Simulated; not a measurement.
A nudged elastic band was laid between two geometries of CH4SZn + FH (9 atoms, charge 0, multiplicity 1).

Method: UKS BLYP-D4/def2-SVP.

```
movable images  : 7
climbing image  : yes
spring          : 5.0 eV/Å²
optimiser       : quadratic models (default)
start path      : through a guess of the saddle point
force threshold : 0.05 eV/Å
iteration limit : 60
end points      : relaxed
```

First end point:

```xyz
9
Properties=species:S:1:pos:R:3
Zn -0.040 -0.383 0.047
S 0.111 -1.719 1.925
C -0.053 0.420 -1.737
H -0.543 0.247 2.214
F -0.718 1.069 1.703
H 1.421 -1.377 2.111
H -0.170 1.518 -1.647
H 0.889 0.203 -2.279
H -0.897 0.023 -2.337
```

Last end point:

```xyz
9
Properties=species:S:1:pos:R:3
Zn -0.396 0.637 0.146
S 0.175 -1.720 1.818
C -0.055 0.466 -1.759
H -0.371 -0.573 2.364
F -0.827 1.169 1.823
H 1.441 -1.256 2.021
H 0.071 1.460 -2.233
H 0.864 -0.130 -1.929
H -0.902 -0.054 -2.251
```

Question: Which bonds break or form, and what moves?

Answer: Bonds broken: H4–F5. Bonds formed: S2–H4. CH4SZn + FH becomes CH3FZn + H2S.

Question: What energy profile does the band end with?

Answer: The run converged. The highest image is number 5 of 0 to 8, 0.209 eV above the first end and 0.141 eV above the last; the last end lies 0.068 eV above the first. A vibrational analysis at the climbing image gives one clearly imaginary mode, 396i cm⁻¹: a first-order saddle point. The orbitals stay closed-shell, which can raise the energy where a bond breaks towards radicals; this wasn't checked here.

| image | path coordinate (Å) | energy (eV) | H4–F5 (Å) | S2–H4 (Å) |
| --- | --- | --- | --- | --- |
| 0 | 0.00 | 0.000 | 0.98 | 2.09 |
| 1 | 0.26 | -0.001 | 0.98 | 2.09 |
| 2 | 0.53 | 0.002 | 0.99 | 2.07 |
| 3 | 0.79 | 0.029 | 1.00 | 1.99 |
| 4 | 1.06 | 0.116 | 1.07 | 1.80 |
| 5 | 1.32 | 0.209 | 1.29 | 1.57 |
| 6 | 1.66 | 0.127 | 1.61 | 1.42 |
| 7 | 2.00 | 0.076 | 1.81 | 1.39 |
| 8 | 2.34 | 0.068 | 1.88 | 1.38 |

Question: What is the geometry of the highest image?

Answer: 
```xyz
9
Properties=species:S:1:pos:R:3
Zn -0.230 0.095 0.131
S 0.185 -1.637 1.934
C -0.047 0.457 -1.785
H -0.463 -0.240 2.262
F -0.848 0.900 1.806
H 1.445 -1.155 2.140
H 0.104 1.540 -1.960
H 0.815 -0.098 -2.206
H -0.963 0.139 -2.322
```

Question: What are the harmonic wavenumbers there?

Answer: 396i, 27, 102, 111, 240, 347, 445, 469, 534, 643, 684, 739, 1121, 1155, 1298, 1395, 1397, 2575, 2959, 3050, 3057 cm⁻¹.

Run time: 3.3 min on 4 threads of Arm Neoverse N1 (shared host), peak memory 0.19 GiB.
